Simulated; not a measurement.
Lu+, configuration [Xe] 4f14 6s2. Method: scalar-relativistic Kohn-Sham, LB94 model potential, spin-unpolarised, spherical densities, finite nucleus; Fermi nuclear charge, rms radius 5.37 fm; computed with a radial shooting solver on a logarithmic mesh with Libxc functionals.

X-ray form factor f0, the Fourier transform of the density (f0(0) = 70):

sin(theta)/lambda (1/angstrom)  f0 (electrons)
0.05                                    69.055
0.1                                     66.625
0.15                                    63.475
0.2                                     60.103
0.25                                    56.694
0.3                                     53.321
0.4                                     46.961
0.5                                     41.417
0.6                                     36.724
0.8                                     29.343
1                                       23.994
1.25                                    19.539
1.5                                     16.769
2                                       13.235

Timing: the run behind this took 12 s of wall time on one thread (processor not recorded).
